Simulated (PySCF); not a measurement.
Isomers C6H11FOSi:

A. `C=C(C)[Si@@H](C=O)[C@@H](C)F`
B. `C/C=C1\[SiH2][C@@H](OC)[C@H]1F`
C. `F[C@@H]1COC[C@]12C[C@H]2[SiH3]`

Spectrum 1. $^{1}$H NMR (500 MHz, computed): δ 7.02 (m, 1H), 5.42 (m, 1H), 4.69 (m, 1H), 4.66 (m, 1H), 3.81 (m, 1H), 3.75 (s, 3H), 1.97 (d, 3H). $^{13}$C{$^{1}$H} NMR (computed): δ 150.9 (CH), 147.7 (C), 97.7 (CH), 77.2 (CH), 64.8 (CH3), 24.5 (CH3).

Spectrum 2. $^{1}$H NMR (500 MHz, computed): δ 4.87 (m, 1H), 4.68 (m, 1H), 4.13 (m, 1H), 4.05 (m, 1H), 3.89 (d, 3H), 3.75 (m, 1H), 1.55 (m, 1H), 0.27 (m, 1H), 0.22 (m, 1H). $^{13}$C{$^{1}$H} NMR (computed): δ 104.4 (CH), 78.6 (CH2), 76.0 (CH2), 33.6 (C), 13.8 (CH2), 12.7 (CH).

Spectrum 3. $^{1}$H NMR (500 MHz, computed): δ 12.53 (m, 1H), 6.06 (br s, 1H), 5.47 (m, 1H), 5.21 (br s, 1H), 4.26 (m, 1H), 2.22 (s, 3H), 1.71 (m, 3H). $^{13}$C{$^{1}$H} NMR (computed): δ 248.5 (CH), 150.0 (C), 133.9 (CH2), 86.9 (CH), 27.6 (CH3), 22.4 (CH3).

One computed conformer, in vacuum, rapidly exchanging positions averaged, no relativistic terms. σ from GIAO-PBE0/pcSseg-1; geometry: GFN2-xTB; PySCF 2.14.0 with density-fitted response routines.

Shifts are taken against calculated references (same method and geometry level): $^{1}$H (σref 31.72), $^{13}$C (σref 186.93) vs TMS. Splittings of carbon signals by F and P are missing where no couplings were computed. Where no couplings were computed, multiplicities follow the n + 1 count of equivalent neighbours, and m marks all less simple cases (inequivalent or close neighbours, rings, F or P nearby). Shifts are as computed. Against solution values, carbons near 30 ppm lie about +3 ppm off and those near 130 ppm about +5 ppm. Of 1309 compounds with measured shifts, 239 miss one by over three times the rms of a fit or turn the order of signals round; such compounds aren't used in these exercises.

Which spectrum belongs to which compound?

Answers

1–B, 2–C, 3–A.

- Spectrum 1 (B): 6 $^{13}$C signals; δC 150.9 is an alkene CH; δC 147.7 is a fully substituted alkene carbon.
- Spectrum 2 (C): 6 $^{13}$C signals; δC 104.4 is an sp3 CH bonded to F; δC 78.6 is an sp3 CH2 bonded to O.
- Spectrum 3 (A): 6 $^{13}$C signals; δC 150.0 is a fully substituted alkene carbon; δC 133.9 is a terminal =CH2 carbon.

Cost: 3 timed runs behind this (PBE0/pcSseg-1 NMR shielding; inputs of 20 atoms) took 48 to 81 s of wall time each, on one thread of Arm Neoverse N1 or Arm Neoverse V1. The hosts were shared with other jobs.
